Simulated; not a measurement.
Reactions of `[SiH3]C#CS`.

Computed with an electronic-structure code on PBE0-D4/def2-TZVP structures; ΔE is electronic, products minus reactants. CCSD(T)/CBS adds triple-zeta CCSD(T) − MP2 to the extrapolated MP2 energy (def2 sets, frozen cores). This one scheme is used for every species. Functionals use def2-TZVPP. Elements past krypton have def2 core potentials. For Br, Sb outer-core shells are correlated without core-valence functions, which leaves a few kJ/mol of doubt a bond. Scalar relativity is left out up to krypton. One conformer a species, not always the lowest. Close contacts that the SMILES don't draw, and that count in the energies: O···B 1.68 Å in `BCO`.

```csv
reaction,HF/CBS(def2) (kJ/mol),MP2/CBS(def2) (kJ/mol),PBE0-D4 (kJ/mol),CCSD(T)/CBS(def2) (kJ/mol)
`[SiH3]C#CS` + `C#C[SiH](F)F` → `F[SiH](F)C#C[SiH3]` + `C#CS`,5,7,7,6
`[SiH3]C#CS` + HBr → `[SiH3]Br` + `C#CS`,-58,-52,-48,-51
`[SiH3]C#CS` + H₂ → `C#CS` + SiH₄,2,30,21,21
`[SiH3]C#CS` + H₂O → `OC#C[SiH3]` + H₂S,35,67,46,57
`[SiH3]C#CS` + silanol → `O[SiH2]C#C[SiH3]` + H₂S,-87,-81,-72,-84
`[SiH3]C#CS` + `[F][SbH][F]` → `[F][Sb]([F])[SiH3]` + `C#CS`,32,23,15,19
`[SiH3]C#CS` + `BCO` → `BCO[SiH3]` + `C#CS`,-88,-40,-33,-44
`[SiH3]C#CS` + `OB(O)[SiH3]` → `OB([SiH3])O[SiH3]` + `C#CS`,-70,-57,-50,-59
`[SiH3]C#CS` + `OB1N[SiH2]1` → `[SiH3]OB1N[SiH2]1` + `C#CS`,-71,-55,-46,-56
```

Largest T1 diagnostic: 0.015, for `[F][Sb]([F])[SiH3]`.

Wall times of runs on species here (2 to 12 atoms): PBE0-D4/def2-TZVPP single point (21 runs), 0.05 to 3.7 s each; PBE0-D4/def2-TZVP vibrational analysis (19 runs), 0.15 s to 2.5 min each. They ran on 2 to 4 threads of various AMD EPYC, Arm Neoverse and Intel Xeon processors (where recorded). Some hosts were shared with other jobs. The program was a development build.
